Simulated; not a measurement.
Task: Predict a relaxed structure of Cu(NH3)(SeMe) (CH₆CuNSe), charge 0, singlet, at PBE-D4/def2-SVP.

Result: 
```csv
atom,x (Å),y (Å),z (Å)
Cu1,-0.788,-0.033,-0.500
N2,-1.298,1.630,-1.404
H3,-0.618,1.918,-2.124
H4,-1.394,2.425,-0.754
H5,-2.207,1.534,-1.882
Se6,-0.280,-1.977,0.500
C7,1.404,-1.435,1.405
H8,2.173,-1.121,0.674
H9,1.780,-2.320,1.953
H10,1.229,-0.619,2.131
```
The metal has 2 neighbours: N 1.96 Å, Se 2.24 Å. This is one stationary point.

The relaxation made no stability test and no search for a lower SCF solution.

Run time: the PBE-D4/def2-SVP relaxation behind this (10 atoms in its input) needed 7 s of wall time on 4 threads of Arm Neoverse V1. The host was shared, and the program was a development build.
